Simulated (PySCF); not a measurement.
# Two-photon absorption: `BC[SiH2]O[SiH3]`, CH₉BOSi₂

Geometry:
| atom | x (Å) | y (Å) | z (Å) |
| --- | --- | --- | --- |
| B1 | -1.595 | 1.249 | 0.197 |
| C2 | -1.697 | -0.291 | 0.253 |
| Si3 | -0.308 | -0.980 | -0.874 |
| O4 | 1.134 | -0.370 | -0.469 |
| Si5 | 2.362 | 0.187 | 0.433 |
| H6 | -2.125 | 1.843 | -0.662 |
| H7 | -0.965 | 1.834 | 0.992 |
| H8 | -1.544 | -0.716 | 1.244 |
| H9 | -2.627 | -0.693 | -0.145 |
| H10 | -0.476 | -0.612 | -2.278 |
| H11 | -0.221 | -2.431 | -0.686 |
| H12 | 3.120 | 1.042 | -0.476 |
| H13 | 1.817 | 0.919 | 1.574 |
| H14 | 3.124 | -0.980 | 0.875 |

Level of theory: TDDFT BHandHLYP/def2-SVPD excited states, vertical, IEF-PCM methanol (non-equilibrium response) in PySCF. Geometry: GFN2-xTB.

(1) How strongly do the lowest singlets absorb one photon, and two photons of half the energy?

## Answers

(1) δ for parallel linear polarisation; σ at the peak of a Lorentzian of half width 0.1 eV, single beam; Ω is circular over linear.
| state | E (eV) | f | photon λ (nm) | δ (au) | σ (GM) | Ω | main |
| --- | --- | --- | --- | --- | --- | --- | --- |
| S1 | 6.24 | 0.062 | 398 | 58.1 | 0.83 | 0.61 | HOMO→LUMO 0.67, HOMO−2→LUMO 0.10 |
| S2 | 6.35 | 0.001 | 391 | 1.98 | 0.03 | 0.41 | HOMO−2→LUMO 0.62, HOMO−3→LUMO 0.25 |
| S3 | 7.16 | 0.022 | 346 | 17.3 | 0.32 | 0.48 | HOMO−1→LUMO 0.61, HOMO−3→LUMO 0.10 |
| S4 | 7.41 | 0.042 | 335 | 23.3 | 0.47 | 0.80 | HOMO−1→LUMO 0.26, HOMO−3→LUMO 0.19 |
| S5 | 8.01 | 0.036 | 310 | 59.8 | 1.41 | 0.62 | HOMO→LUMO+1 0.45, HOMO→LUMO+2 0.10 |

Among these, the strongest one-photon state is S1, the strongest two-photon state S5, with a dipole change of 1.9 D (relaxed, norm of the difference vector).

Cost: the PySCF run behind this (14 atoms in its input) took 44 s of wall time on one thread of Arm Neoverse N1. The host was shared with other jobs.
